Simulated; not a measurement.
All-electron atom: W I in [Xe] 4f14 5d4 6s2 (the NIST ground configuration). All-electron calculation, scalar-relativistic Kohn-Sham, LDA (Slater exchange, Perdew-Zunger correlation), spin-polarised, spherical densities, point nucleus; open shells are filled with parallel spins first (spin-orbit coupling, left out, can overturn this in heavy ions). Program: a radial shooting solver on a logarithmic mesh with Libxc functionals.

Local quantities along the radius. ELF = 1/(1 + alpha^2) is the electron localisation function; alpha = (tau - tau_W)/tau_unif compares the Pauli kinetic energy density with that of the uniform gas (summed over spins); r v_xc is r times the local exchange-correlation potential of spin up (hartree bohr). tau is taken from the large components.

| r (bohr) | ELF | alpha | r v_xc |
|---|---|---|---|
| 0.0006781 | 1.000 | 0.02217 | -0.06022 |
| 0.000919 | 0.999 | 0.02291 | -0.07809 |
| 0.001256 | 0.999 | 0.02437 | -0.1015 |
| 0.001702 | 0.999 | 0.02682 | -0.1303 |
| 0.002325 | 0.999 | 0.03098 | -0.1670 |
| 0.00315 | 0.999 | 0.03778 | -0.2104 |
| 0.004304 | 0.998 | 0.04996 | -0.2626 |
| 0.005833 | 0.995 | 0.07211 | -0.3196 |
| 0.007969 | 0.986 | 0.1188 | -0.3807 |
| 0.0108 | 0.953 | 0.2225 | -0.4367 |
| 0.01464 | 0.816 | 0.4744 | -0.4831 |
| 0.02 | 0.489 | 1.022 | -0.5226 |
| 0.0271 | 0.331 | 1.421 | -0.5775 |
| 0.03702 | 0.509 | 0.9822 | -0.6826 |
| 0.05018 | 0.726 | 0.6137 | -0.8063 |
| 0.06855 | 0.662 | 0.7151 | -0.8868 |
| 0.0929 | 0.369 | 1.308 | -0.9238 |
| 0.1269 | 0.495 | 1.010 | -1.051 |
| 0.172 | 0.724 | 0.6176 | -1.191 |
| 0.2331 | 0.449 | 1.109 | -1.161 |
| 0.3185 | 0.345 | 1.379 | -1.202 |
| 0.4316 | 0.701 | 0.6529 | -1.404 |
| 0.5897 | 0.585 | 0.8429 | -1.371 |
| 0.7991 | 0.343 | 1.383 | -1.221 |
| 1.092 | 0.527 | 0.9474 | -1.196 |
| 1.48 | 0.543 | 0.9178 | -1.141 |
| 2.021 | 0.340 | 1.394 | -1.024 |
| 2.74 | 0.395 | 1.238 | -0.9238 |
| 3.713 | 0.489 | 1.022 | -0.7889 |
| 5.072 | 0.341 | 1.391 | -0.5794 |
| 6.874 | 0.082 | 3.339 | -0.3489 |
| 9.391 | 0.004 | 16.29 | -0.1544 |

On this mesh the ELF has minima near r = 0.027, 0.11, 0.27, 0.80, 2.4 bohr, which separate the shells, and maxima near 0.058 (0.74), 0.17 (0.72), 0.43 (0.70), 1.3 (0.59), 3.7 (0.49).

Cost: the calculation behind this took 0.4 s (wall time) on one thread (processor not recorded).
